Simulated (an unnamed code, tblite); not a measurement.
Cost and result up the ladder for B8C2 (10 atoms). Charge 0, multiplicity 1. Geometry: PBE0-D4/def2-SVP.

```xyz
10

B     1.755   -0.983   -0.513
B    -1.907    1.231    0.716
B    -0.686    1.778    1.561
B     0.777    1.291    1.457
B     0.278   -1.565   -1.456
B     1.373    0.199    0.543
B    -0.376    0.515    0.406
B    -0.991   -0.697   -0.933
C     1.612   -1.965   -1.507
C    -1.835    0.198   -0.275
```

The unnamed code on 4 threads of Arm Neoverse V1 on a shared host; xTB runs through tblite. Times are rough, summed over both states, and most runs start from the orbitals of an earlier one. No level here is sound enough to serve as a yardstick. The other state is a doublet.

The xTB rows come from tblite. HSE06 is defined as in plane-wave codes, on full-range PBE exchange. Correlated methods freeze 10 core orbitals. The rows differ in basis, and correlated rows in double-zeta sets carry the largest basis error. HOMO above LUMO, or a gap near zero within one spin, warns that the state may not be the lowest or that an electron is smeared out. The structure comes from a short search, and lower isomers may exist.

Run but left out: HF/def2-SVP (singlet: restricted singlet, unstable towards broken spin symmetry).

Correlated methods converge slowly with the basis, most of all in double-zeta sets.

Raw xTB energies of ions are shifted by several eV.

```tsv
level	functions	wall time	vertical IE (eV)	remarks
GFN1-xTB	40	–	12.89	–
GFN2-xTB	40	–	11.07	–
PBE-D4/def2-TZVP	310	26 s	9.17	gap within one spin near zero (+1 doublet), restricted SCF unstable in HF (singlet)
HSE06-D4/def2-TZVP (with forces)	310	29 s	9.14	restricted SCF unstable in HF (singlet)
PBE0-D4/def2-TZVP	310	41 s	9.14	restricted SCF unstable in HF (singlet)
CCSD(T)/def2-SVP	140	92 s	9.11	large T1 (0.023) (singlet), restricted SCF unstable (singlet), spin-contaminated (⟨S²⟩ 0.88) (+1 doublet)
```
